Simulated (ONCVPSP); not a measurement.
# uranium, ONCV: configuration errors across variants

```json
{
 "Element": "uranium",
 "Generator": "ONCVPSP 4.0.1",
 "Type": "optimised norm-conserving Vanderbilt (ONCV)",
 "Functional": "Wu-Cohen",
 "Relativity": "scalar-relativistic",
 "Frozen core": "[Xe] 4f14 5d10",
 "Valence charge": "14",
 "Reference configuration": "5f3 6s2 6p6 6d1 7s1.5 7p0.5",
 "Partial waves": "6s+7s: rc 2.15 bohr, ncon 3, nbas 7, qcut 5 1/bohr, 2 projectors; 6p+7p: rc 2.75 bohr, ncon 4, nbas 8, qcut 6.3 1/bohr, 2 projectors; 6d: rc 3.50 bohr, ncon 3, nbas 8, qcut 5.1 1/bohr, 2 projectors, debl 2.5 Ha; 5f: rc 1.25 bohr, ncon 3, nbas 8, qcut 8.4 1/bohr, 2 projectors, debl 3.9 Ha",
 "Local potential": "polynomial inside 1.20 bohr (lpopt 1, dvloc0 4 Ha)",
 "Core correction": "none"
}
```

All-electron excitation energies from the reference (eV): (1) 5f3 6s2 6p6 6d1 7s2 7p0 -1.608; (2) 5f3 6s2 6p6 6d1 7s1 7p0 5.135; (3) 5f3 6s2 6p6 6d1 7s0 7p0 17.121; (4) 5f3 6s2 6p6 6d0 7s2 7p0 3.830.

2 further variants failed, have other tests or too few solved ones, and are left out.

A true bound ghost makes a file unfit for plane-wave use even where its test errors are small: the radial tests pick states by their node count and pass the ghost by.

Errors AE − PS in meV (a dash: test not solved or not reliable):

```tsv
change	(1)	(2)	(3)	(4)	bound ghosts	GHOST(+) flags above zero
base	+0.8	-3.2	-9.9	-7.5	s	p
core correction Teter function fitted to the true core (icmod 2), fcfact 0.3	+0.7	-3.2	-11	-8.8	s	p
p: rc 3.42	+0.7	-3.2	-11	-7.0	s	p
local potential polynomial inside 1.20 bohr (lpopt 1, dvloc0 2.5 Ha)	–	+5.5	+0.8	+6.6	s	p, d
p: nbas 9	+0.8	-3.2	-9.9	-7.6	s	p
```

Problem. Give the same row for: s: rc 2.56.

Solution. +0.7, -3.2, -11, -8.6; bound ghosts: s; GHOST(+) flags above zero: p.

Cost: 6 timed runs behind this took 7 to 7.8 s of wall time each (median 7.4 s), on one thread (processor not recorded).
